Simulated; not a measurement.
Input (CCSD(T)/cc-pVTZ):

Input:
```yaml
crystal:
  periodic: [false, false, false]
  atoms:
    - {symbol: C, position_ang: [-1.97147361, 0.00614513, -0.66257266]}
    - {symbol: C, position_ang: [-0.75363017, -0.06505624, -1.11008578]}
    - {symbol: C, position_ang: [0.64181413, -0.07852444, -0.75701341]}
    - {symbol: Cl, position_ang: [0.89330899, 0.05834195, 1.07721629]}
    - {symbol: H, position_ang: [-2.83343467, -0.02014323, -1.32057027]}
    - {symbol: H, position_ang: [-2.16926953, 0.09606979, 0.40616999]}
    - {symbol: H, position_ang: [1.18428197, 0.76444278, -1.17982533]}
    - {symbol: H, position_ang: [1.13190735, -1.00756920, -1.04042031]}
basis:
  gaussian:
    orbitals: cc-pVTZ
magnetization: {spin_polarized: true, initial_magnetization: 1}
correlation: {method: ccsd_t, electrons: outside_noble_gas}
```

End of the output:

```
integrals: 0.99 GiB planned
1030 factors; integrals over basis functions are off by at most 1.1e-3 eV
mean field: 0.70 GiB planned
mean field evaluation 1: about -15655.0666 eV, gradient 1.8e1 eV
mean field evaluation 2: about -15655.0716 eV, gradient 1.8e1 eV
mean field evaluation 4: about -15657.4906 eV, gradient 3.0e0 eV
mean field evaluation 8: about -15657.6568 eV, gradient 5.2e-1 eV
mean field evaluation 16: about -15657.7048 eV, gradient 2.7e-6 eV
mean field evaluation 32: about -15653.2999 eV, gradient 3.4e-3 eV
mean field evaluation 64: about -15649.0715 eV, gradient 2.3e0 eV
mean field evaluation 96: about -15653.2985 eV, gradient 2.8e-1 eV
mean field -15657.70475103 eV, -575.4100364268 hartree, gradient 2.7e-6 eV, S^2 0.917406; 2 other end points of the search recorded, 0 dependent functions left out
determinant -15657.70475103 eV, -575.4100364268 hartree, with singles and doubles -15676.65367872 eV, -576.1063966753 hartree
determinant -15654.90555433 eV, -575.3071678454 hartree, with singles and doubles -15673.60967239 eV, -575.9945315062 hartree
8 core orbitals not correlated
reference -15657.70475103 eV, -575.4100364268 hartree; 12, 11 occupied and 160, 161 virtual orbitals, 1030 factors
second order -17.37203755 eV of doubles, -0.00000000 eV of singles
coupled cluster: 2.82 GiB planned
cycle   1  -18.74101618 eV  change    -1.2e0 eV  update   2.6e-2
cycle   2  -18.78384108 eV  change   -4.3e-2 eV  update   6.5e-3
cycle   3  -18.78360279 eV  change    2.4e-4 eV  update   3.4e-3
cycle   4  -18.78821584 eV  change   -4.6e-3 eV  update   1.7e-3
cycle   5  -18.79077250 eV  change   -2.6e-3 eV  update   8.8e-4
cycle   6  -18.79197332 eV  change   -1.2e-3 eV  update   3.3e-4
cycle   7  -18.79232278 eV  change   -3.5e-4 eV  update   1.1e-4
cycle   8  -18.79240447 eV  change   -8.2e-5 eV  update   4.8e-5
cycle   9  -18.79241044 eV  change   -6.0e-6 eV  update   2.1e-5
coupled cluster: 2.84 GiB planned
perturbative correction -0.84572728 eV, -0.0310799043 hartree
Total energy: -15677.34288875 eV, -576.1317246768 hartree
```

It need not be the lowest isomer of its formula.

The determinant is spin-contaminated: <S^2> is 0.92 against 0.75 for a pure state.
